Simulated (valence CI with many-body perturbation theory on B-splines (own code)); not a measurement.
# Db⁹¹⁺: calculated level list

Calculated by relativistic CI+MBPT: four valence electrons over a frozen Dirac-Fock core [Ne], radial functions for each j: 11 s, 11 p, 10 d, 8 f, 5 g, 2 h, with the one-electron correlation potential Σ1, the two-electron term Σ2, the three-electron term Σ3, Breit, model QED; selected CI, second order for the rest, scaled by the run's own slope (own B-spline code, finite nucleus).

No measured spectrum was set against this ion. As an estimate, large intervals hold to a few tenths of a per cent, small ones and those within an open d or f shell to about a per cent. Among the levels kept, up to 690 cm⁻¹ of a level comes from second order outside the variational space, and about a tenth of that is noise between levels of different J, which matters for small intervals.

Levels 136 to 175 of 175, with energies above the lowest level, (3s^2 3p1/2^2) J=0. "Leading %" is the weight of the configuration and term that name the level; weights of strongly mixed levels are sums over their largest components and can fall short. In the jj column 3d3/2^4 stands for four electrons in 3d with j = 3/2.

| No. | Configuration | Term | J | E (× 10³ cm⁻¹) | Leading % | Leading jj | Second component |
| --- | --- | --- | --- | --- | --- | --- | --- |
| 136 | 3p3.3d | 5D° | 0 | 58269 | 46 | 3p1/2 3p3/2^2 3d3/2 (84 %) | 21 % 3p3.3d 3P° |
| 137 | 3p3.3d | 3F° | 3 | 58329 | 32 | 3p1/2 3p3/2^2 3d3/2 (91 %) | 28 % 3p3.3d 3G° |
| 138 | 3p3.3d | 3G° | 4 | 58333 | 40 | 3p1/2 3p3/2^2 3d3/2 (80 %) | 32 % 3p3.3d 1G° |
| 139 | 3s.3p.3d2 | 5D° | 1 | 58487 | 26 | 3s 3p3/2 3d3/2^2 (70 %) | 14 % 3s.3p.3d2 5F° |
| 140 | 3p3.3d | 5D° | 2 | 58489 | 17 | 3s 3p3/2 3d3/2^2 (53 %) | 14 % 3s.3p.3d2 5F° |
| 141 | 3s.3p.3d2 | 5F° | 3 | 58563 | 13 | 3s 3p3/2 3d3/2^2 (58 %) | 12 % 3p3.3d 3D° |
| 142 | 3p3.3d | 3F° | 2 | 58602 | 61 | 3p1/2 3p3/2^2 3d3/2 (88 %) | 16 % 3p3.3d 1D° |
| 143 | 3s.3p.3d2 | 5D° | 0 | 58675 | 62 | 3s 3p3/2 3d3/2^2 (84 %) | 20 % 3s.3p.3d2 3P° |
| 144 | 3s.3p2.3d | 5F | 5 | 58698 | 65 | 3s 3p3/2^2 3d5/2 (100 %) | 35 % 3s.3p2.3d 3G |
| 145 | 3s.3p2.3d | 3F | 4 | 58744 | 50 | 3s 3p3/2^2 3d5/2 (100 %) | 37 % 3s.3p2.3d 5D |
| 146 | 3s.3p.3d2 | 5G° | 3 | 58776 | 13 | 3s 3p3/2 3d3/2^2 (63 %) | 11 % 3s.3p.3d2 3G° |
| 147 | 3s.3p.3d2 | 3F° | 4 | 58811 | 23 | 3s 3p3/2 3d3/2^2 (80 %) | 22 % 3s.3p.3d2 3G° |
| 148 | 3p3.3d | 3P° | 1 | 58840 | 16 | 3p1/2 3p3/2^2 3d3/2 (64 %) | 16 % 3p3.3d 3S° |
| 149 | 3s.3p.3d2 | 5F° | 2 | 58853 | 13 | 3s 3p3/2 3d3/2^2 (64 %) | 11 % 3p3.3d 3D° |
| 150 | 3p3.3d | 3D° | 1 | 58970 | 17 | 3p1/2 3p3/2^2 3d3/2 (67 %) | 16 % 3s.3p.3d2 5D° |
| 151 | 3s.3p2.3d | 3P | 0 | 59044 | 70 | 3s 3p3/2^2 3d5/2 (99 %) | 24 % 3s.3p2.3d 1S |
| 152 | 3s.3p2.3d | 3P | 1 | 59123 | 44 | 3s 3p3/2^2 3d5/2 (99 %) | 18 % 3s.3p2.3d 3S |
| 153 | 3s.3p2.3d | 3D | 3 | 59139 | 41 | 3s 3p3/2^2 3d5/2 (99 %) | 19 % 3s.3p2.3d 1F |
| 154 | 3s.3p.3d2 | 3P° | 2 | 59144 | 23 | 3s 3p3/2 3d3/2^2 (66 %) | 13 % 3s.3p.3d2 5P° |
| 155 | 3s.3p.3d2 | 3F° | 2 | 59279 | 34 | 3s 3p3/2 3d3/2^2 (81 %) | 14 % 3s.3p.3d2 1D° |
| 156 | 3s.3p.3d2 | 3D° | 1 | 59280 | 22 | 3s 3p3/2 3d3/2^2 (74 %) | 10 % 3p3.3d 3D° |
| 157 | 3s.3p2.3d | 3P | 2 | 59341 | 35 | 3s 3p3/2^2 3d5/2 (99 %) | 29 % 3s.3p2.3d 3D |
| 158 | 3s.3p.3d2 | 3G° | 3 | 59348 | 29 | 3s 3p3/2 3d3/2^2 (70 %) | 12 % 3s.3p.3d2 1F° |
| 159 | 3s.3p2.3d | 3D | 3 | 59350 | 73 | 3s 3p3/2^2 3d5/2 (99 %) | 6 % 3s.3p2.3d 3F |
| 160 | 3s.3p2.3d | 3F | 4 | 59407 | 60 | 3s 3p3/2^2 3d5/2 (100 %) | 17 % 3s.3p2.3d 1G |
| 161 | 3s.3p2.3d | 3D | 3 | 59513 | 50 | 3s 3p3/2^2 3d5/2 (99 %) | 17 % 3s.3p2.3d 1F |
| 162 | 3s.3p2.3d | 1D | 2 | 59543 | 45 | 3s 3p3/2^2 3d5/2 (99 %) | 29 % 3s.3p2.3d 3D |
| 163 | 3s.3p2.3d | 1P | 1 | 59693 | 36 | 3s 3p3/2^2 3d5/2 (99 %) | 29 % 3s.3p2.3d 3P |
| 164 | 3s.3p.3d2 | 1P° | 1 | 59696 | 16 | 3s 3p3/2 3d3/2^2 (74 %) | 14 % 3s.3p.3d2 3D° |
| 165 | 3s.3p2.3d | 1D | 2 | 59839 | 33 | 3s 3p3/2^2 3d5/2 (99 %) | 26 % 3s.3p2.3d 3P |
| 166 | 3s2.3p.4s | 3P° | 0 | 59875 | 100 | 3s^2 3p1/2 4s (100 %) |  |
| 167 | 3s2.3p.4s | 3P° | 1 | 59901 | 67 | 3s^2 3p1/2 4s (100 %) | 33 % 3s2.3p.4s 1P° |
| 168 | 3p2.3d2 | 3F | 2 | 60895 | 24 | 3p1/2 3p3/2 3d3/2^2 (95 %) | 23 % 3p2.3d2 5G |
| 169 | 3s2.3p.4p | 3D | 1 | 60906 | 74 | 3s^2 3p1/2 4p1/2 (100 %) | 22 % 3s2.3p.4p 1P |
| 170 | 3p2.3d2 | 5F | 1 | 60969 | 50 | 3p1/2 3p3/2 3d3/2^2 (98 %) | 35 % 3p2.3d2 3D |
| 171 | 3p2.3d2 | 3G | 3 | 61023 | 34 | 3p1/2 3p3/2 3d3/2^2 (99 %) | 27 % 3p2.3d2 5G |
| 172 | 3p2.3d2 | 3H | 4 | 61052 | 38 | 3p1/2 3p3/2 3d3/2^2 (99 %) | 18 % 3p2.3d2 1G |
| 173 | 3s2.3p.4p | 3P | 0 | 61165 | 67 | 3s^2 3p1/2 4p1/2 (100 %) | 33 % 3s2.3p.4p 1S |
| 174 | 3p2.3d2 | 3D | 1 | 61401 | 17 | 3p1/2 3p3/2 3d3/2^2 (74 %) | 12 % 3p2.3d2 5D |
| 175 | 3p2.3d2 | 3D | 2 | 61402 | 11 | 3p1/2 3p3/2 3d3/2^2 (76 %) | 9 % 3p2.3d2 5D |

Time and hardware: the calculation behind this took 2.1 min (wall time) on one thread of Arm Neoverse V1. The host was shared, so the time is rough.
